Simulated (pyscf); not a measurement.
## `[OH][Si]([OH])([OH])[O][C]([F])[F]`, doublet

Gas-phase minimum from PySCF at ωB97X-D3(BJ)/def2-SVP, one conformer. Other isomers of HO–Si(OH)(OH)–O–C•(F)–F were not searched in full and may lie lower. 

```
Si
O 1 1.6349
H 2 0.9624 1 118.07
O 1 1.6352 2 112.32 3 69.23
H 4 0.9637 1 116.88 2 -174.90
O 1 1.6356 2 109.81 3 -167.15
H 6 0.9624 1 118.01 2 45.26
O 1 1.7040 2 106.22 3 -48.88
C 8 1.3263 1 124.89 2 142.16
F 9 1.3242 8 112.66 1 164.70
F 9 1.3538 10 109.50 8 127.14
```
Charge 0, spin multiplicity 2.

Properties at ωB97X-D3(BJ)/def2-SVP:

| Quantity | Value |
|---|---|
| Harmonic wavenumbers, unscaled | 46, 55, 125, 155, 168, 281, 292, 298, 333, 351, 362, 472, 554, 669, 790, 797, 799, 820, 882, 1023, 1034, 1102, 1257, 1387, 3928, 3944, 3946 cm⁻¹ |
| Zero-point energy | 37.0 kcal/mol |
| Rotational symmetry number | 1 |
| Entropy of this conformer at 298 K and 1 atm, rigid rotor and harmonic oscillator, modes under 100 cm⁻¹ raised to 100 | 405.6 J/(mol K) |
| Dipole moment | 1.05 D |
| Spin expectation value S2 | 0.752 |

Single-point totals, which compare only within one level:

```csv
level,total energy (hartree)
ωB97X-D3(BJ)/def2-TZVP,-830.48337
PBE/def2-TZVP,-829.69939
r²SCAN/def2-TZVP,-830.13440
B3LYP-D3(BJ)/def2-TZVP,-830.42649
PBE0-D3(BJ)/def2-TZVP,-829.73080
M06-2X/def2-TZVP,-830.19437
ωB97M-D3(BJ)/def2-TZVP,-830.55033
```

The lowest mode is so soft that the shape along it may change with the basis. Soft torsions are taken as harmonic, which can shift the entropy by several J/(mol K).
